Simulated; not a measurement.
Reactions of C2H8BFSi (`B[SiH](C)CF`).

Computed with an electronic-structure code on PBE0-D4/def2-TZVP structures; ΔE is electronic, products minus reactants. CCSD(T)/CBS is the MP2 limit (def2-TZVPP, def2-QZVPP) plus CCSD(T) − MP2 in def2-TZVPP, frozen cores. This one scheme is used for every species. Elements past krypton have def2 core potentials. For Ge, I, Sn outer-core shells are correlated without core-valence functions, which leaves a few kJ/mol of doubt a bond. Scalar relativity is left out up to krypton. Each species was taken in one conformer, which may not be the lowest.

```tsv
reaction	MP2/CBS(def2) (kcal/mol)	CCSD(T)/CBS(def2) (kcal/mol)
`B[SiH](C)CF` → `BC[SiH](C)F`	-77.8	-73.4
`B[SiH](C)CF` + `NC(=O)S` → `BNC(=O)S` + `C[SiH2]CF`	-37.8	-36.4
`B[SiH](C)CF` → `BC[SiH2]CF`	-12.2	-10.6
`B[SiH](C)CF` + `[SiH3][SnH3]` → `[BH2][SnH2][SiH3]` + `C[SiH2]CF`	-6.1	-4.7
`B[SiH](C)CF` + H₂O → `B[SiH](C)CO` + H–F	-0.4	0.6
`B[SiH](C)CF` + SiH₄ → `B[SiH](C)[SiH3]` + `CF`	-5.9	-6.3
`B[SiH](C)CF` + `C=N` → `B[SiH](C)N=C` + `CF`	-15.2	-13.6
`B[SiH](C)CF` + HI → `C[SiH](I)CF` + BH₃	-33.0	-28.8
`B[SiH](C)CF` + `[Cl][GeH2][Cl]` → `C[SiH](Cl)CF` + `[BH2][GeH2][Cl]`	-13.8	-12.8
`B[SiH](C)CF` → `CB([SiH3])CF`	-9.4	-9.6
```

Largest T1 diagnostic: 0.016, for `BNC(=O)S`.

Wall times of runs on species here (2 to 14 atoms): PBE0-D4/def2-TZVPP single point (23 runs), 0.15 to 5.5 s each; PBE0-D4/def2-TZVP vibrational analysis (18 runs), 0.8 s to 3.7 min each. They ran on 2 to 4 threads of various AMD EPYC, Arm Neoverse and Intel Xeon processors (where recorded). Some hosts were shared with other jobs. The program was a development build.
